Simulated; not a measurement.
A search over several starts for the lowest SCF solution of [Cu(SeMe)2]- (C₂H₆CuSe₂⁻) at the given spin, in a small basis.

```yaml
crystal:
  periodic: [false, false, false]
  atoms:
    - {symbol: Cu, position_ang: [-1.031562, -0.494238, -0.007446]}
    - {symbol: Se, position_ang: [-0.891940, -0.782979, 2.286804]}
    - {symbol: C, position_ang: [0.961173, -1.505594, 2.400350]}
    - {symbol: H, position_ang: [1.028338, -2.478756, 1.896595]}
    - {symbol: H, position_ang: [1.227244, -1.632137, 3.459310]}
    - {symbol: H, position_ang: [1.674829, -0.814651, 1.933358]}
    - {symbol: Se, position_ang: [-1.140011, -0.191111, -2.301810]}
    - {symbol: C, position_ang: [-0.541566, 1.706541, -2.397277]}
    - {symbol: H, position_ang: [-1.262027, 2.365237, -1.894827]}
    - {symbol: H, position_ang: [-0.464767, 2.000714, -3.453616]}
    - {symbol: H, position_ang: [0.440288, 1.826963, -1.921442]}
basis:
  gaussian: {orbitals: def2-SVP, initial_orbitals: start.molden}
total_charge: -1
hamiltonian: {xc: pbe0, dispersion: d4}
output: {orbitals: {seedname: orbitals}}
```

The file start.molden holds the orbitals of an earlier run on this structure, at another level or in another basis.

```sh
$ dft run in.yaml --threads 4 --pin off --events-out ev --progress --plain --max-ram 4787MiB
```

Shortened log:

```
Functional definition: PBE0
1570 factors; integrals over basis functions are off by at most 1.2e-3 eV
mean field evaluation 1: about -177466.6448 eV, gradient 9.2e0 eV
mean field evaluation 2: about -177466.8784 eV, gradient 2.9e-1 eV
mean field evaluation 4: about -177467.0481 eV, gradient 1.9e-3 eV
mean field evaluation 8: about -177463.5185 eV, gradient 3.8e1 eV
mean field evaluation 16: about -177467.0480 eV, gradient 1.3e-1 eV
mean field -177467.04808300 eV, -6521.7937255645 hartree, gradient 3.1e-5 eV, S^2 0.000000; 1 other end points of the search recorded, 0 dependent functions left out
reference -177467.04812243 eV, -6521.7937270135 hartree; 58, 58 occupied and 95, 95 virtual orbitals, 1570 factors
Total energy: -177467.30072584 eV, -6521.8030100178 hartree
```

Hardware: 4 threads of Arm Neoverse N1 on a shared host. Wall time 7 s.
